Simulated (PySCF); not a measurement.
Bonds: B1-O2 1.581 Å, B1-Cl12 1.835 Å, B1-Cl13 1.835 Å, B1-Cl14 1.805 Å, O2-C3 1.243 Å, C3-C4 1.482 Å, C3-C5 1.476 Å. C4 carries H6, H7, H8; C5 carries H9, H10, H11.

Calculated, not measured (PySCF): PBE0-D3(BJ)/def2-SVP geometry, shieldings: GIAO PBE0/pcSseg-1. Non-relativistic, one conformer, isolated molecule, equivalent nuclei averaged.

Shifts are taken against calculated references (same method and geometry level): ¹³C and ¹H against TMS; ¹¹B against BF3·OEt2; ¹⁷O against H2O; ³⁵Cl vs HCl.

```
              atoms  nucleus  count  Hirshfeld charge  δ (ppm)
              C4/C5      ¹³C      2             -0.11        ?
     Cl12/Cl13/Cl14     ³⁵Cl      3             -0.16      127
                 O2      ¹⁷O      1             -0.07        ?
                 B1      ¹¹B      1              0.12     12.2
                 C3      ¹³C      1              0.24    236.3
H6/H7/H8/H9/H10/H11       ¹H      6              0.07     3.03
```

Task: Fill in the missing shifts.

Result: 
- C4/C5: 33.2 ppm, carbon bonded to C, 3 H
- O2: 502.8 ppm, oxygen bonded to C, B

Shifts are as computed. Against solution values, carbons near 30 ppm lie about +2 ppm off and those near 130 ppm about +5 ppm. Of 1211 compounds with measured shifts, 218 miss one by over three times the rms of a fit or turn the order of signals round; such compounds aren't used in these exercises. The averaged Cl atoms aren't alike in the static structure (σ from 795 to 827 ppm); the average presumes fast exchange among these sites. Unscaled 17O shifts of doubly bonded oxygen tend to come out too high, by tens of ppm or more. Experimental scales use liquid or dissolved standards, which lie at an offset from isolated H2O (liquid H2O: subtract about 36 ppm).

Cost: the PBE0/pcSseg-1 NMR shielding run behind this (14 atoms in its input) needed 80 s of wall time on one thread of AMD EPYC, with a peak memory of 1.1 GiB. The host was shared with other jobs.
